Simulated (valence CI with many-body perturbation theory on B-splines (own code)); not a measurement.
## Energy levels of Rf⁷¹⁺

Computed by relativistic CI+MBPT: five valence electrons over a frozen Dirac-Fock core [Ar] 3d10, radial functions for each j: 9 s, 9 p, 8 d, 6 f, 3 g, 1 h, with the one-electron correlation potential Σ1 (screened to all orders), the two-electron term Σ2, the three-electron term Σ3, Breit, model QED; selected single and double excitations, second order for the rest (own B-spline code, finite nucleus).

No measured spectrum was set against this ion. As an estimate, large intervals hold to a few tenths of a per cent, small ones and those within an open d or f shell to about a per cent. Among the levels kept, up to 550 cm⁻¹ of a level comes from second order outside the variational space, and about a tenth of that is noise between levels of different J, which matters for small intervals.

Levels 46 to 60 of 60, with energies above the lowest level, (4s^2 4p1/2^2 4p3/2) J=3/2. "Leading %" is the weight of the configuration and term that name the level; weights of strongly mixed levels are sums over their largest components and can fall short. In the jj column 3d3/2^4 stands for four electrons in 3d with j = 3/2. Lifetimes count E1, E2, E3, M1 and M2 decay at the calculated energies, and are blank where another channel may lead or the interval is too uncertain; long ones can be off by a factor of two.

```csv
No.,Configuration,Term,J,E (× 10³ cm⁻¹),Leading %,g,Lifetime,Second component,Leading jj
46,4s²4p4d²,⁴G°,7/2,10179,45,1.004,1.19 ps,13 % 4s²4p4d² ²G°,4s^2 4p1/2 4d3/2 4d5/2 (86 %)
47,4s²4p4d²,²D°,5/2,10202,22,1.033,590 fs,18 % 4s²4p4d² ⁴F°,4s^2 4p1/2 4d3/2 4d5/2 (88 %)
48,4s²4p4d²,²H°,9/2,10209,45,0.993,2.53 ps,24 % 4s²4p4d² ²G°,4s^2 4p1/2 4d3/2 4d5/2 (77 %)
49,4s²4p4d²,⁴D°,3/2,10242,40,1.130,548 fs,18 % 4s²4p4d² ²D°,4s^2 4p1/2 4d3/2 4d5/2 (95 %)
50,4s²4p4d²,⁴P°,1/2,10262,49,1.776,555 fs,28 % 4s²4p4d² ⁴D°,4s^2 4p1/2 4d3/2 4d5/2 (98 %)
51,4s²4p²4f,⁴G°,5/2,10390,38,0.937,439 fs,24 % 4s²4p²4f ²D°,4s^2 4p1/2 4p3/2 4f5/2 (84 %)
52,4s²4p²4f,⁴G°,7/2,10391,40,0.961,225 fs,34 % 4s²4p²4f ²G°,4s^2 4p1/2 4p3/2 4f5/2 (78 %)
53,4s²4p²4f,²G°,7/2,10400,30,1.053,81.8 fs,16 % 4s²4p4d² ²F°,4s^2 4p1/2 4p3/2 4f5/2 (57 %)
54,4s²4p²4f,⁴F°,3/2,10413,70,0.564,674 fs,13 % 4s²4p²4f ²D°,4s^2 4p1/2 4p3/2 4f5/2 (97 %)
55,4s²4p²4f,²F°,5/2,10421,31,1.011,75.7 fs,9 % 4s²4p²4f ⁴F°,4s^2 4p1/2 4p3/2 4f5/2 (54 %)
56,4s²4p²4f,²D°,3/2,10507,21,1.145,57.3 fs,16 % 4s²4p4d² ²P°,4s^2 4p1/2 4d3/2 4d5/2 (57 %)
57,4s²4p²4f,²H°,9/2,10520,39,1.019,410 fs,21 % 4s²4p²4f ⁴G°,4s^2 4p1/2 4p3/2 4f5/2 (73 %)
58,4s²4p²4f,²F°,5/2,10534,26,1.075,66.2 fs,10 % 4s²4p4d² ⁴F°,4s^2 4p1/2 4p3/2 4f5/2 (50 %)
59,4s²4p²4f,²D°,3/2,10552,31,1.123,84.7 fs,19 % 4s²4p²4f ⁴D°,4s^2 4p1/2 4p3/2 4f5/2 (59 %)
60,4s²4p²4f,²P°,1/2,10554,64,0.427,897 fs,35 % 4s²4p²4f ⁴D°,4s^2 4p1/2 4p3/2 4f5/2 (99 %)
```

Where two levels of one J and parity lie close, their mixing, g and order are uncertain.

Timing: the run behind this took 4.1 min (wall time) on one thread of Arm Neoverse V1. The host was shared with other jobs, which can slow a run.
